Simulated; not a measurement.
`[GeH3][CH]1C=N1` + HCl → `[Cl][GeH3]` + `C1=NC1` at 298.15 K and 1 bar (ligand exchange at a Ge–C bond).

Program: an electronic-structure code. Geometries: PBE0-D4/def2-TZVP. ΔE: electronic, gas phase. CBS: MP2 limit from def2 TZ/QZ plus the TZ coupled-cluster correction, frozen cores. This one scheme is used for every species. For Ge outer-core shells are correlated without core-valence functions, which leaves a few kJ/mol of doubt a bond. Scalar relativity is left out up to krypton.

| species | CCSD(T)/CBS energy (Eh) | H − E (kJ/mol) | S (J/(mol·K)) |
| --- | --- | --- | --- |
| `[GeH3][CH]1C=N1` | -2209.82376 | 170.5 | 318.4 |
| HCl | -460.38127 | 26.6 | 186.8 |
| `[Cl][GeH3]` | -2537.71925 | 76.4 | 263.9 |
| `C1=NC1` | -132.51911 | 129.6 | 245.4 |

H − E and S are ideal-gas, rigid-rotor, harmonic terms from PBE0-D4/def2-TZVP, for one conformer and one mirror image of each species. 1 Eh = 2625.50 kJ/mol, R = 8.31446 J/(mol·K).

**Question.** By hand: ΔE, ΔH, ΔS and ΔG.

**Answer.** ΔE = (-2537.71925) + (-132.51911) − (-2209.82376) − (-460.38127) = -0.03333 Eh = -87.5 kJ/mol. Δ(H − E) = 76.4 + 129.6 − 170.5 − 26.6 = 8.9, so ΔH = -78.6 kJ/mol. ΔS = 263.9 + 245.4 − 318.4 − 186.8 = 4.1 J/(mol·K). ΔG = -78.6 − 298.15 × (4.1)/1000 = -79.8 kJ/mol.

**Question.** By hand: the equilibrium constant, and the temperature at which ΔG would vanish if ΔH and ΔS stayed fixed.

**Answer.** log₁₀ K = −ΔG/(RT ln 10) = 14.0. ΔH and −TΔS have one sign here, so there is no such temperature. One of them is within its doubt of zero, so this could turn.

The number of gas molecules stays the same, so ΔS is small and ΔH decides. A doubt of 5 kJ/mol in ΔE shifts log₁₀ K by 0.9 here. Other conformers and mirror images would add mixing entropy, several J/(mol·K) or more a flexible species. These are equilibria of isolated gas molecules and say nothing of rates. Largest T1 diagnostic: 0.012 (customary marks: 0.02 for closed shells, 0.045 for open ones).

Wall-clock times of runs on species here (2 to 9 atoms): PBE0-D4/def2-TZVP relaxation (4 runs), 0.65 to 54 s each; PBE0-D4/def2-TZVP vibrational analysis (4 runs), 1.5 s to 3 min each. They ran on 2 threads of Arm Neoverse V1 (where recorded). Some hosts were shared, and the program was a development build.
